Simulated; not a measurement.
Born–Oppenheimer molecular dynamics of F2H4OSSi (9 atoms, charge 0, multiplicity 1). It starts at the highest image of a converged band. Of that band: Neighbouring images differ by up to 2.1 eV, so the band resolves the path poorly. A vibrational analysis at the climbing image gives 2 clearly imaginary modes (1051i, 112i cm⁻¹): a point of higher order, so a lower path passes nearby.

The calculation used RKS PBE0-D4/def2-SVP.

| Item | Value |
| --- | --- |
| ensemble | NVE (velocity Verlet) |
| time step | 0.5 fs |
| steps asked | 200 |
| starting velocities drawn for | 300 K |
| seed | 9302 |

Frames 5 fs apart, positions in Å.

Velocities at 30 fs (Å/ps):

```
Si -9.10 -0.60 -1.68
H 62.89 14.23 52.43
O -8.58 3.08 8.85
H -7.57 -23.40 0.45
F 4.02 1.49 -4.35
F 0.25 -1.32 -6.44
S 5.15 -1.52 0.31
H 23.74 3.49 -17.61
H 66.53 18.54 64.80
```

```xyz
9
Properties=species:S:1:pos:R:3 time_fs=30 energy_less_start_eV=-1.021 T=1430
Si -0.361 0.063 -0.157
H 0.883 0.177 2.183
O 1.327 -0.238 -0.104
H 1.419 -1.180 -0.367
F -0.389 1.561 -0.776
F -0.735 -1.340 -0.935
S -2.396 0.149 0.714
H -2.634 -1.091 0.226
H 0.107 0.286 2.227
9
Properties=species:S:1:pos:R:3 time_fs=35 energy_less_start_eV=-1.228 T=1658
Si -0.405 0.059 -0.170
H 1.177 0.256 2.444
O 1.271 -0.231 -0.059
H 1.384 -1.132 -0.309
F -0.368 1.565 -0.798
F -0.732 -1.345 -0.971
S -2.366 0.142 0.717
H -2.527 -1.074 0.161
H 0.448 0.382 2.586
9
Properties=species:S:1:pos:R:3 time_fs=40 energy_less_start_eV=-1.397 T=1845
Si -0.443 0.057 -0.192
H 1.462 0.342 2.702
O 1.189 -0.214 -0.004
H 1.404 -1.169 -0.243
F -0.345 1.559 -0.819
F -0.727 -1.344 -1.012
S -2.329 0.134 0.723
H -2.480 -1.079 0.144
H 0.778 0.484 2.985
9
Properties=species:S:1:pos:R:3 time_fs=45 energy_less_start_eV=-1.535 T=1999
Si -0.473 0.057 -0.225
H 1.729 0.430 2.944
O 1.101 -0.203 0.061
H 1.394 -1.065 -0.107
F -0.324 1.544 -0.840
F -0.724 -1.338 -1.060
S -2.292 0.125 0.734
H -2.508 -1.092 0.193
H 1.115 0.587 3.410
9
Properties=species:S:1:pos:R:3 time_fs=50 energy_less_start_eV=-1.667 T=2144
Si -0.497 0.055 -0.270
H 1.938 0.531 3.211
O 1.022 -0.186 0.143
H 1.410 -1.091 0.041
F -0.308 1.527 -0.865
F -0.723 -1.326 -1.115
S -2.258 0.117 0.751
H -2.583 -1.113 0.293
H 1.502 0.677 3.806
9
Properties=species:S:1:pos:R:3 time_fs=55 energy_less_start_eV=-1.834 T=2327
Si -0.518 0.048 -0.325
H 2.138 0.633 3.483
O 0.970 -0.176 0.242
H 1.366 -1.049 0.234
F -0.298 1.512 -0.898
F -0.725 -1.309 -1.179
S -2.233 0.110 0.777
H -2.653 -1.126 0.424
H 1.893 0.764 4.191
9
Properties=species:S:1:pos:R:3 time_fs=60 energy_less_start_eV=-1.917 T=2419
Si -0.532 0.035 -0.382
H 2.312 0.742 3.771
O 0.934 -0.168 0.354
H 1.299 -1.037 0.435
F -0.294 1.504 -0.941
F -0.730 -1.289 -1.253
S -2.218 0.104 0.809
H -2.682 -1.133 0.552
H 2.306 0.844 4.551
9
Properties=species:S:1:pos:R:3 time_fs=65 energy_less_start_eV=-1.893 T=2394
Si -0.533 0.018 -0.427
H 2.485 0.859 4.127
O 0.894 -0.158 0.465
H 1.219 -1.085 0.659
F -0.296 1.498 -0.995
F -0.736 -1.270 -1.341
S -2.209 0.102 0.847
H -2.664 -1.156 0.648
H 2.718 0.914 4.838
9
Properties=species:S:1:pos:R:3 time_fs=70 energy_less_start_eV=-1.854 T=2351
Si -0.519 0.002 -0.450
H 2.667 0.977 4.494
O 0.842 -0.155 0.562
H 1.069 -1.006 0.848
F -0.303 1.488 -1.056
F -0.741 -1.250 -1.439
S -2.204 0.102 0.885
H -2.602 -1.174 0.708
H 3.118 0.983 5.111
9
Properties=species:S:1:pos:R:3 time_fs=75 energy_less_start_eV=-1.777 T=2265
Si -0.498 -0.010 -0.450
H 2.862 1.098 4.896
O 0.774 -0.148 0.632
H 0.929 -1.034 1.072
F -0.312 1.464 -1.121
F -0.742 -1.224 -1.538
S -2.198 0.103 0.920
H -2.527 -1.198 0.739
H 3.504 1.049 5.346
9
Properties=species:S:1:pos:R:3 time_fs=80 energy_less_start_eV=-1.681 T=2158
Si -0.480 -0.019 -0.436
H 3.118 1.214 5.335
O 0.703 -0.151 0.682
H 0.738 -0.922 1.236
F -0.322 1.424 -1.185
F -0.735 -1.182 -1.627
S -2.191 0.102 0.947
H -2.462 -1.210 0.759
H 3.829 1.119 5.545
9
Properties=species:S:1:pos:R:3 time_fs=85 energy_less_start_eV=-1.564 T=2028
Si -0.478 -0.026 -0.424
H 3.386 1.328 5.771
O 0.646 -0.157 0.714
H 0.540 -0.825 1.403
F -0.331 1.368 -1.243
F -0.719 -1.121 -1.692
S -2.182 0.099 0.967
H -2.433 -1.215 0.782
H 4.141 1.192 5.745
```

Of the whole run (100 fs, mean temperature of the second half 2164 K): The conserved energy stayed within 0.22 meV per atom of its start (net change 0.15 meV per atom), so the integration is sound. The kinetic energy rose, since the run started high on the potential surface and went downhill. It ends in pieces (F2H2OSSi + H2), so much of that is their flight and rotation, not heat. A run of 0.1 ps of so small a system gives no equilibrium averages. The orbitals stay closed-shell, which can raise the energy where a bond breaks towards radicals; this wasn't checked here.

Time of the run: 5.7 min on 2 threads of Arm Neoverse V2, with other jobs on the host, peak memory 0.21 GiB.
